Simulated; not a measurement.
Reaction (formal exchange of groups at a C–Si bond): `F[SiH]([SiH3])C[SiH3]` + `[AlH3]` → `[AlH2][CH2][SiH3]` + `F[SiH2][SiH3]`

Computed with an electronic-structure code on PBE0-D4/def2-TZVP structures; ΔE is electronic, products minus reactants. CBS: MP2 limit from def2 TZ/QZ plus the TZ coupled-cluster correction, frozen cores. This one scheme is used for every species. Functionals use def2-TZVPP. One conformer a species, not always the lowest.

```csv
level,ΔE (kJ/mol)
r2SCAN-D4,-2.2
PBE0-D4,0.4
r2SCAN,-4.1
PBE0,-5.1
HF/def2-TZVPP,-5.5
HF/def2-QZVPP,-5.9
HF/CBS(def2),-6.0
CCSD/CBS(def2),-1.5
```

(1) What does CCSD(T)/CBS give? (Estimate.)

Largest T1 diagnostic among the species: 0.012.

Results:

(1) Computed: -0.7 kJ/mol. The listed levels differ from it by -1.5, 1.1, -3.4, -4.4, -4.8, -5.2, -5.3, -0.8 kJ/mol.

The D4 term adds +9.4 kJ/mol with B3LYP and +5.5 kJ/mol with PBE0; it sums over pairs of atoms, weighted by their polarisabilities, and B3LYP, whose exchange is more repulsive, gets the larger term. In def2-TZVPP, CCSD(T) changes the Hartree–Fock value by +4.8 kJ/mol (the triples alone add +0.9 kJ/mol) and MP2 changes it by +4.8 kJ/mol.

B3LYP here is the variant with VWN-RPA as its local correlation; programs differ in this.

CCSD(T)/CBS has its own doubt, a few kJ/mol and more with outer-core shells, so smaller differences from it don't rank the levels.

Wall-clock times of runs on species here (4 to 14 atoms): PBE0-D4/def2-TZVPP single point (4 runs), 0.35 to 2.1 s each on 2 threads, plus one NVIDIA H100 GPU for one of the runs; PBE0-D4/def2-TZVP vibrational analysis (3 runs), 6 to 61 s each on 2 threads. They ran on AMD EPYC 7R13 or Intel Xeon 6975P-C (where recorded). Some hosts and some GPUs were shared, so the times are rough. The program was a development build.
